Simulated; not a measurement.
`[AlH2][N]1C[SiH2]1` + `NC#C[SiH3]` → `[AlH2][NH]C#C[SiH3]` + `C1N[SiH2]1` at 400 K and 1 bar (ligand exchange at the Al–N bond).

Calculated with an electronic-structure code (gas phase, PBE0-D4/def2-TZVP geometries, no zero-point term in ΔE). CCSD(T)/CBS is the MP2 limit (def2-TZVPP, def2-QZVPP) plus CCSD(T) − MP2 in def2-TZVPP, frozen cores. One conformer a species, not always the lowest.

```tsv
species	CCSD(T)/CBS energy (Eh)	H − E (kJ/mol)	S (J/(mol·K))
`[AlH2][N]1C[SiH2]1`	-627.44019	194.8	358.7
`NC#C[SiH3]`	-422.82576	189.4	362.5
`[AlH2][NH]C#C[SiH3]`	-665.46726	208.1	417.7
`C1N[SiH2]1`	-384.79623	175.1	290.7
```

H − E and S are ideal-gas, rigid-rotor, harmonic terms from PBE0-D4/def2-TZVP, for one conformer and one mirror image of each species. 1 Eh = 2625.50 kJ/mol, R = 8.31446 J/(mol·K).

Problem. By hand: ΔE, ΔH, ΔS and ΔG.

Solution. ΔE = (-665.46726) + (-384.79623) − (-627.44019) − (-422.82576) = 0.00246 Eh = 6.5 kJ/mol. Δ(H − E) = 208.1 + 175.1 − 194.8 − 189.4 = -1.0, so ΔH = 5.5 kJ/mol. ΔS = 417.7 + 290.7 − 358.7 − 362.5 = -12.8 J/(mol·K). ΔG = 5.5 − 400 × (-12.8)/1000 = 10.6 kJ/mol.

Problem. By hand: the equilibrium constant, and the temperature at which ΔG would vanish if ΔH and ΔS stayed fixed.

Solution. log₁₀ K = −ΔG/(RT ln 10) = -1.4. ΔH and −TΔS have one sign here, so there is no such temperature.

TΔS isn't small against ΔH here. A doubt of 5 kJ/mol in ΔE shifts log₁₀ K by 0.7 here. Other conformers and mirror images would add mixing entropy, several J/(mol·K) or more a flexible species. Modes under 60 cm⁻¹, often nearly free rotors, make the harmonic entropy too high. These are equilibria of isolated gas molecules and say nothing of rates. Largest T1 diagnostic: 0.014 (customary marks: 0.02 for closed shells, 0.045 for open ones).

ΔS is within the doubt of such terms, so its sign, and with it that verdict, could turn.

Wall times of runs on species here (8 to 11 atoms): PBE0-D4/def2-TZVPP single point (4 runs), 2.4 to 3 s each; MP2/def2-QZVPP single point (4 runs), 14 to 25 s each; PBE0-D4/def2-TZVP relaxation (4 runs), 18 to 73 s each; CCSD(T)/def2-TZVPP single point (4 runs), 26 s to 2.1 min each; PBE0-D4/def2-TZVP vibrational analysis (4 runs), 72 s to 2.5 min each. They ran on 2 to 4 threads of Arm Neoverse V1 or Intel Xeon 6975P-C. The hosts were shared with other jobs. The program was a development build.
